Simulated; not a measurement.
Values are calculated unless marked as measured or tabulated.
Ionisation ladder of californium, from Cf22+ to Cf43+. Each ion is in the ground configuration listed by NIST, and IE = E(next ion) - E(this ion). Level of theory: non-relativistic Kohn-Sham, PBE, spin-polarised, spherical densities, point nucleus; open shells are filled with parallel spins first (spin-orbit coupling, left out, can overturn this in heavy ions); relativity is left out, which matters for an element this heavy (a radial shooting solver on a logarithmic mesh with Libxc functionals).

species           configuration  E (hartree)  IE, Delta-SCF (eV)  -e(HOMO) (eV)     HOMO  <r> HOMO (bohr)  IE, NIST (eV)    kind  error (eV)
Cf22+             [Xe] 4f14 5d8  -29656.2887              606.56         591.11  5d down            0.706            597  theory        +9.6
Cf23+             [Xe] 4f14 5d7  -29633.9981              637.62         622.05  5d down            0.700            630  theory        +7.6
Cf24+             [Xe] 4f14 5d6  -29610.5662              668.88         653.22  5d down            0.694            662  theory        +6.9
Cf25+             [Xe] 4f14 5d5  -29585.9854              708.88         692.67    5d up            0.688            695  theory       +13.9
Cf26+             [Xe] 4f14 5d4  -29559.9348              741.47         725.13    5d up            0.682            744  theory        -2.5
Cf27+             [Xe] 4f14 5d3  -29532.6864              774.31         757.85    5d up            0.677            778  theory        -3.7
Cf28+             [Xe] 4f14 5d2  -29504.2309              807.38         790.81    5d up            0.671            814  theory        -6.6
Cf29+             [Xe] 4f14 5d1  -29474.5603              840.61         823.97    5d up            0.666            847  theory        -6.4
Cf30+                 [Xe] 4f14  -29443.6683              988.90         971.67       5p            0.639           1010  theory       -21.1
Cf31+    [Kr] 4d10 4f14 5s2 5p5  -29407.3268              1023.3         1006.1  5p down            0.635           1050  theory       -26.7
Cf32+    [Kr] 4d10 4f14 5s2 5p4  -29369.7202              1057.7         1040.5  5p down            0.631           1090  theory       -32.3
Cf33+    [Kr] 4d10 4f14 5s2 5p3  -29330.8520              1100.9         1083.2    5p up            0.627           1120  theory       -19.1
Cf34+    [Kr] 4d10 4f14 5s2 5p2  -29290.3951              1136.2         1118.6    5p up            0.623           1250  theory      -113.8
Cf35+    [Kr] 4d10 4f14 5s2 5p1  -29248.6401              1171.4         1153.8    5p up            0.619           1300  theory      -128.6
Cf36+        [Kr] 4d10 4f14 5s2  -29205.5914              1271.7         1253.7       5s            0.607           1420  theory      -148.3
Cf37+        [Kr] 4d10 4f14 5s1  -29158.8559              1311.1         1292.9    5s up            0.604           1470  theory      -158.9
Cf38+            [Kr] 4d10 4f14  -29110.6749              1776.3         1740.7       4f            0.299           1620  theory      +156.3
Cf39+            [Kr] 4d10 4f13  -29045.3964              1848.2         1812.1  4f down            0.296           1700  theory      +148.2
Cf40+            [Kr] 4d10 4f12  -28977.4763              1921.0         1884.5  4f down            0.293           1790  theory      +131.0
Cf41+            [Kr] 4d10 4f11  -28906.8803              1994.8         1957.7  4f down            0.291           1880  theory      +114.8
Cf42+            [Kr] 4d10 4f10  -28833.5746              2069.4         2031.9  4f down            0.289           1960  theory      +109.4
Cf43+             [Kr] 4d10 4f9  -28757.5264              2144.9         2107.0  4f down            0.286           2050  theory       +94.9

Reference values: NIST Atomic Spectra Database (exp. = measured, semi-emp. = semi-empirical, theory = theoretical value adopted there). The ionisation energy per charge of the ion left behind rises most, in proportion, at Cf38+ ([Kr] 4d10 4f14), from 34.502 to 45.547 eV. Relativity is left out here, which matters for elements this heavy. Open shells are spherical and high-spin; term and fine-structure splittings are not resolved.

Run times: 23 timed runs behind this took 0.18 to 0.24 s of wall time each (median 0.21 s), on one thread (processor not recorded).
